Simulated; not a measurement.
`N=[CH][AlH][NH2]`, charge 0, multiplicity 1.

**Question.** Give a relaxed structure at PBE0-D4/def2-TZVP (the Gaussian-basis code of the program). (Best estimate.)

**Answer.** Computed: 
Z-matrix (Å, degrees):
```
C
Al 1 1.974
N 1 1.277 2 114.9
H 1 1.104 2 124.7 3 179.9
N 2 1.769 1 117.9 3 -179.4
H 2 1.578 1 122.8 3 0.5
H 3 1.025 1 112.3 2 179.9
H 5 1.007 2 124.5 1 179.9
H 5 1.007 2 125.6 1 -0.0
```
Point group Cs.
This is one stationary point; other conformers may exist.

Wall-clock time of a run on this molecule: PBE0-D4/def2-TZVP vibrational analysis, 90 s. It ran on 2 threads of Arm Neoverse V2. Shared host; development build.
